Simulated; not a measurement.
Start from `F[SiH2][SiH](F)F` and change one atom or group to get `C=C[SiH](F)F`.

PBE0-D4/def2-TZVP geometries, multiplicity 1. Each molecule was computed in one conformer, which needn't be the lowest.

```tsv
property	`F[SiH2][SiH](F)F`
size of the dipole moment (ωB97M-V/def2-TZVPP) / D	1.16
size of the dipole moment (PBE/def2-TZVPP) / D	1.08
HOMO energy (PBE0/def2-TZVPP) / eV	-8.64
HOMO–LUMO gap (PBE0/def2-TZVPP) / eV	7.40
LUMO energy (PBE/def2-TZVPP) / eV	-2.10
LUMO energy (ωB97M-V/def2-TZVPP) / eV	0.55
```

Task: What does the change do to each property? (An estimate is asked.)

Result: The calculation gave: 
```tsv
property	`C=C[SiH](F)F`	shift
size of the dipole moment (ωB97M-V/def2-TZVPP) / D	2.15	0.99
size of the dipole moment (PBE/def2-TZVPP) / D	2.07	0.99
HOMO energy (PBE0/def2-TZVPP) / eV	-8.61	0.03
HOMO–LUMO gap (PBE0/def2-TZVPP) / eV	7.57	0.17
LUMO energy (PBE/def2-TZVPP) / eV	-2.04	0.06
LUMO energy (ωB97M-V/def2-TZVPP) / eV	1.08	0.53
```

The zero-point energy changes by 59.2 kJ/mol with +3 modes. Dipoles are sizes alone; their direction can turn.

Positive LUMOs are unbound, so they and the gaps depend on the basis.

Wall-clock times of runs on species here (8 to 9 atoms): PBE0-D4/def2-TZVPP single point (2 runs), 1.8 to 4.4 s each; PBE0-D4/def2-TZVP vibrational analysis (2 runs), 64 s to 3.5 min each. They ran on 2 to 4 threads of AMD EPYC 7B13 (where recorded). Some hosts were shared with other jobs. The program was a development build.
